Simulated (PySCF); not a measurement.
Electronic absorption of SnHMe2(NHEt)

Compound: SnHMe2(NHEt), C₄H₁₃NSn.
SMILES: `CC[NH][SnH]([CH3])[CH3]`

Computed, not measured: TDDFT CAM-B3LYP/def2-SVPD, vertical, gas phase, core orbitals frozen in the response, def2 core potentials past Kr (PySCF). Geometry: PBE0-D3(BJ)/def2-SVP, one conformer, isolated molecule. Spin–orbit coupling is left out.

Question: Predict the UV-vis stick spectrum at this level.

Answer: 

```tsv
state	E (eV)	λ (nm)	f	main configurations (H = HOMO, L = LUMO)
S1	5.60	221.5	0.023	H→L+2 (36%), H→L (32%), H→L+3 (16%)
S2	6.14	201.8	0.0054	H→L+1 (83%)
S3	6.36	195.0	0.082	H→L+3 (48%), H→L (38%)
S4	6.54	189.5	0.010	H→L+2 (49%), H→L+3 (25%), H→L (19%)
S5	7.06	175.6	0.011	H→L+4 (47%), H→L+6 (34%)
S6	7.31	169.7	0.015	H→L+5 (64%), H→L+6 (12%), H→L+4 (11%)
S7	7.50	165.4	0.154	H-1→L (78%), H-1→L+2 (11%)
S8	7.58	163.6	0.068	H→L+4 (25%), H→L+5 (23%), H→L+6 (23%)
S9	7.69	161.2	0.036	H-1→L+1 (41%), H-2→L (33%)
S10	7.80	159.0	0.033	H-1→L+2 (37%), H-2→L+1 (17%), H-2→L (16%)
```

Triplets, Tamm–Dancoff:

```csv
state,E (eV),λ (nm),"main configurations (H = HOMO, L = LUMO)"
T1,5.10,243.3,"H→L+3 (36%), H→L+2 (31%), H→L (13%)"
T2,5.99,207.0,"H→L (47%), H→L+3 (28%)"
T3,6.06,204.5,H→L+1 (79%)
T4,6.31,196.6,"H→L+2 (46%), H→L (22%), H→L+3 (14%)"
```

The lowest singlet lies at 5.60 eV (221 nm, ultraviolet) and is weak; its leading configuration is HOMO→LUMO+2 (36%). The strongest level in the table is S7 at 7.50 eV (165 nm, f = 0.154). Löwdin shares by element: HOMO nitrogen 59%, carbon 17% or more, tin 8% (atoms not listed hold the other 17%); LUMO tin 42%, carbon 16% or more, hydrogen 6% or more (atoms not listed hold the other 36%). The listed states span 2.20 eV, and the widest gap between neighbours is 0.55 eV (S1 to S2). Orbital energies (eV): HOMO-3 -10.12, HOMO-2 -9.56, HOMO-1 -9.40, HOMO -7.61, LUMO 0.97, LUMO+1 1.30, LUMO+2 1.38. The window holds the lowest 10 singlets.

Time: 2.9 min of wall time (with the writing of density and orbital grids); peak memory 1.3 GiB. Hardware: one thread of an Intel Xeon at 2.50 GHz, shared host with 64 logical CPUs at a one-minute load of 59.
